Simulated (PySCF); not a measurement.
What settings do to a single point of Lu(CH3)3

The sound run of Lu(CH3)3 (singlet in the valence; each metal's 4f electrons, 14 of them, lie in its core potential, out of spins and levels) uses PySCF 2.14.0, RKS TPSS, Lu lcecp-1-SVP with ECP60, C def2-SVP, H def2-SVP; non-relativistic Hamiltonian with scalar-relativistic core potentials where named; density fitting; no spin-orbit coupling, grid (50, 194), threshold 1e-8 Eh and 55 cycles, at the relaxed geometry:

```xyz
13

Lu    0.0000    0.0000    0.7055
C     2.2186   -0.0029   -0.0274
H     2.3423    0.6834   -0.8944
H     2.9684    0.3299    0.7255
H     2.5509   -1.0061   -0.3737
C    -1.1068    1.9228   -0.0274
H    -1.7630    1.6868   -0.8944
H    -1.7699    2.4058    0.7255
H    -0.4042    2.7121   -0.3737
C    -1.1118   -1.9199   -0.0274
H    -0.5793   -2.3702   -0.8944
H    -1.1985   -2.7357    0.7255
H    -2.1467   -1.7061   -0.3737
```

There Lu1 has a Mulliken charge of 1.00 e and the dipole about the centre of mass is 3.67 D. Each run below changes one thing and starts from free metal ions and neutral atoms unless it says otherwise; with 55 cycles, smearing, a level shift and second-order steps follow where DIIS fails, and their cycles count. Energy shifts count from the sound run. On f atoms grids over 110 angular points are at least (60, 302).

```csv
change,outcome,cycles,energy shift (eV),largest force component (eV/Å),charge on Lu1 (e),dipole about the centre of mass (D)
"charge changed by +4, spin kept, limit 90 cycles",converged,22,–,5.47,1.72,5.56
start from a density of up to 30 smeared cycles (not counted),converged,7,0.0000,0.01,1.00,3.67
threshold 1e-06,converged,7,0.0000,0.01,1.00,3.67
"grid (15, 26)",converged,9,0.18,2.02,1.10,3.75
```

Task: How does the run with this change end: all coordinates × 0.94?

Result: outcome converged, cycles 8, energy shift (eV) 1.06, largest force component (eV/Å) 2.35, charge on Lu1 (e) 0.93, dipole about the centre of mass (D) 3.35.

Unsound on purpose, so not properties of the compound: charge changed by +4, spin kept, limit 90 cycles; grid (15, 26).

Forces carry noise of the integration grid, about 0.01 to 0.03 eV/Å.

No frequency check is given that shows the relaxed geometry to be a minimum. An lcecp potential fixes the number of 4f electrons, so in runs with it no electron can move into or out of that shell.

Run times: 7 timed runs behind this (inputs of 13 atoms) took 3.9 s to 1.8 min of wall time each (median 8.6 s), on 2 threads of Intel Xeon 6975P-C (Granite Rapids). The hosts were shared with other jobs.
